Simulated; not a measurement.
One change: `[NH2][AlH][SiH]([SiH3])Cl` becomes `C=N[SiH]([SiH3])Cl`.

PBE0-D4/def2-TZVP geometries, multiplicity 1. Each molecule was computed in one conformer, which needn't be the lowest.

```json
{"property": "HOMO–LUMO gap (PBE0/def2-TZVPP) / eV", "`[NH2][AlH][SiH]([SiH3])Cl`": "5.65"}
{"property": "size of the dipole moment (B3LYP/def2-TZVPP) / D", "`[NH2][AlH][SiH]([SiH3])Cl`": "2.37"}
{"property": "LUMO energy (ωB97M-V/def2-TZVPP) / eV", "`[NH2][AlH][SiH]([SiH3])Cl`": "0.11"}
{"property": "size of the dipole moment (PBE/def2-TZVPP) / D", "`[NH2][AlH][SiH]([SiH3])Cl`": "2.36"}
{"property": "size of the dipole moment (ωB97M-V/def2-TZVPP) / D", "`[NH2][AlH][SiH]([SiH3])Cl`": "2.39"}
{"property": "HOMO energy (PBE/def2-TZVPP) / eV", "`[NH2][AlH][SiH]([SiH3])Cl`": "-6.17"}
```

Problem. Give the same properties after the change, and the shifts. (An estimate is asked.)

Solution. The program gave:
| property | `C=N[SiH]([SiH3])Cl` | shift |
| --- | --- | --- |
| HOMO–LUMO gap (PBE0/def2-TZVPP) / eV | 6.24 | 0.59 |
| size of the dipole moment (B3LYP/def2-TZVPP) / D | 1.08 | -1.29 |
| LUMO energy (ωB97M-V/def2-TZVPP) / eV | 0.86 | 0.75 |
| size of the dipole moment (PBE/def2-TZVPP) / D | 1.02 | -1.34 |
| size of the dipole moment (ωB97M-V/def2-TZVPP) / D | 1.13 | -1.26 |
| HOMO energy (PBE/def2-TZVPP) / eV | -6.16 | 0.01 |

With PBE0 the HOMO falls by 0.31 eV and the LUMO rises by 0.28 eV, so the gap widens by about 0.59 eV. PBE moves the HOMO by 0.01 eV and ωB97M-V by -0.68 eV. Dipoles are sizes alone; their direction can turn.

B3LYP here is the variant with VWN-RPA as its local correlation; programs differ in this.

Positive LUMOs are unbound, so they and the gaps depend on the basis.

Wall-clock times of runs on species here (11 to 12 atoms): PBE0-D4/def2-TZVPP single point (2 runs), 3.9 to 4.2 s each; wB97M-V/def2-TZVPP single point (2 runs), 13 to 14 s each; PBE0-D4/def2-TZVP relaxation (2 runs), 38 s to 2.3 min each. They ran on 4 threads of AMD EPYC 7B13 or Arm Neoverse V1. The hosts were shared with other jobs. The program was a development build.
